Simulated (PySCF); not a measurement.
B(F)(Me)2(OH2) (C2H8BFO), SMILES CB(C)F.O (of its parts, which are bonded in the computed structure), neutral, multiplicity 1. Atoms are numbered in the order given.

```xyz
13

B      0.1295     0.2504     0.0000
F      1.4480    -0.1702     0.0000
C     -0.3994     0.8240     1.3843
H     -0.0664     0.2315     2.2552
H      0.0106     1.8400     1.5249
H     -1.4970     0.9116     1.4216
C     -0.3994     0.8240    -1.3843
H     -0.0664     0.2315    -2.2552
H     -1.4970     0.9116    -1.4216
H      0.0106     1.8400    -1.5249
O     -0.6568    -1.4691     0.0000
H     -0.2635    -1.9106    -0.7696
H     -0.2635    -1.9106     0.7696
```
Charge 0, spin multiplicity 1.

The structure is a stationary point at B3LYP-D3(BJ)/def2-SVP. The structure was generated by enumeration; whether it is a known compound was not checked.

Two levels are set side by side: PBE/pcSseg-1 (PySCF) and PBE0/pcSseg-1 (PySCF). GIAO shifts against BF3 (¹¹B), CFCl3 (¹⁹F), H2O (¹⁷O), TMS (¹H), TMS (¹³C) at the same level; non-relativistic, no solvent, atoms listed together averaged. Differences are taken from unrounded values.

```
quantity                   PBE0
-----------------------  ------
δ(¹¹B) of B1 (ppm)         17.3
δ(¹⁹F) of F2 (ppm)       -125.5
δ(¹³C) of C3, C7 (ppm)      7.4
δ(¹⁷O) of O11 (ppm)        82.1
δ(¹H) of H12, H13 (ppm)    2.53
```

What does PBE give, and how far is it from PBE0? (The exact figures need the calculation; the answer reports its results.)


```tsv
quantity	PBE	PBE minus PBE0
δ(¹¹B) of B1 (ppm)	18.0	0.7
δ(¹⁹F) of F2 (ppm)	-138.7	-13.1
δ(¹³C) of C3, C7 (ppm)	6.7	-0.6
δ(¹⁷O) of O11 (ppm)	91.9	9.8
δ(¹H) of H12, H13 (ppm)	2.26	-0.27
```

Rough cost on one machine, each run with all the roots and properties that it gave: PBE0 against PBE within a factor of 2.
